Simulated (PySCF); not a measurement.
Ranking problems on computed properties.

Species are written as SMILES; each is one conformer at its optimised geometry, gas phase, non-relativistic unless stated. Electronic properties by PySCF.

The conformers computed, where there is a choice (atom-mapped SMILES and torsion angles):
- `[CH2:1]=[N:2][SiH2:3][C:4]#[C:5][CH3:6]`: C1–N2–Si3–C4 -1°
- `[CH3:1][C:2](=[O:3])[c:4]1[cH:5][s:6][n:7][n:8]1`: C1–C2–C4–C5 180°
- `[CH:1]#[C:2][C@@H:3]1[C:4](=[CH2:5])[C@@H:6]1[O:7][SiH2:8][F:9]`: C4–C6–O7–Si8 -37°, C6–O7–Si8–F9 160°

**Question.** Rank by dipole moment, lowest first (wB97X-D/def2-SVPD at GFN2-xTB geometries).
A. `C1CC[SiH2]C1`
B. `Cc1nnsc1C`
C. `C=N[SiH2]C#CC`
D. `s1cc(C(C)=O)nn1`
E. `C1C[SiH2]C1`

**Answer.** E (0.23 D), A (0.54 D), D (1.28 D), C (2.80 D), B (4.36 D).

**Question.** Give the two extremes of that set in atomic units.

**Answer.** `C1C[SiH2]C1`: 0.09 au; `Cc1nnsc1C`: 1.72 au.

**Question.** Rank by lowest triplet excitation (Tamm–Dancoff), highest first (TDA wB97X-D/def2-SVPD at GFN2-xTB geometries).
A. `[SiH2](N=C)C#CC`
B. `C1C[SiH2]C1`
C. `[CH2+]c1ccccc1`
D. `C1CC[SiH2]C1`
E. `C(#C)[C@H]1[C@@H](O[SiH2]F)C1=C`
F. `s1cc(nn1)C(C)=O`

**Answer.** D (7.41 eV), B (6.49 eV), E (4.43 eV), A (3.59 eV), F (3.46 eV), C (2.20 eV).

**Question.** By how much do the two ends of that ranking differ?

**Answer.** By 5.21 eV, between `C1CC[SiH2]C1` and `[CH2+]c1ccccc1`.

**Question.** Rank by smallest rotational constant, lowest first (GFN2-xTB).
A. `C#C[C@H]1[C@H](C1=C)O[SiH2]F`
B. `C1C[SiH2]C1`
C. `[SiH2](N=C)C#CC`
D. `Cc1nnsc1C`
E. `C1CC[SiH2]C1`
F. `[CH2+]c1ccccc1`
G. `s1nnc(c1)C(C)=O`

**Answer.** A (0.811 GHz), G (0.967 GHz), C (1.107 GHz), D (1.456 GHz), F (1.844 GHz), E (2.659 GHz), B (4.068 GHz).

**Question.** By how much do the two ends of that ranking differ?

**Answer.** By 3.257 GHz, between `C1C[SiH2]C1` and `C#C[C@@H]1C(=C)[C@@H]1O[SiH2]F`.

**Question.** Rank by static isotropic polarisability, lowest first (wB97X-D/def2-SVPD at GFN2-xTB geometries).
A. `[CH2+]c1ccccc1`
B. `C=N[SiH2]C#CC`
C. `CC(=O)c1csnn1`
D. `C#C[C@@H]1C(=C)[C@@H]1O[SiH2]F`
E. `C1CC[SiH2]C1`

**Answer.** E (71.4 au), A (77.5 au), C (79.5 au), B (81.2 au), D (92.6 au).

**Question.** Rank by HOMO–LUMO gap, highest first (wB97X-D/def2-SVPD at GFN2-xTB geometries).
A. `CC(=O)c1csnn1`
B. `Cc1nnsc1C`
C. `C=N[SiH2]C#CC`
D. `C1C[SiH2]C1`
E. `C1CC[SiH2]C1`
F. `C#C[C@@H]1C(=C)[C@@H]1O[SiH2]F`
G. `[CH2+]c1ccccc1`

**Answer.** E (12.10 eV), D (11.69 eV), F (10.37 eV), C (9.98 eV), B (9.46 eV), A (9.17 eV), G (7.47 eV).

**Question.** Rank by lowest singlet excitation, lowest first (TDDFT wB97X-D/def2-SVPD at GFN2-xTB geometries).
A. `[CH2+]c1ccccc1`
B. `C1C[SiH2]C1`
C. `CC(=O)c1csnn1`
D. `C#C[C@@H]1C(=C)[C@@H]1O[SiH2]F`
E. `C=N[SiH2]C#CC`

**Answer.** A (3.27 eV), C (4.00 eV), E (4.15 eV), D (5.86 eV), B (7.13 eV).

Cost: 7 timed runs behind this (TDDFT wB97X-D/def2-SVPD; inputs of 12 to 16 atoms) needed 15 s to 2.1 min of wall time each (median 29 s), on one thread of Arm Neoverse N1 or Arm Neoverse V1 (where recorded). Some hosts were shared with other jobs, which can slow a run.
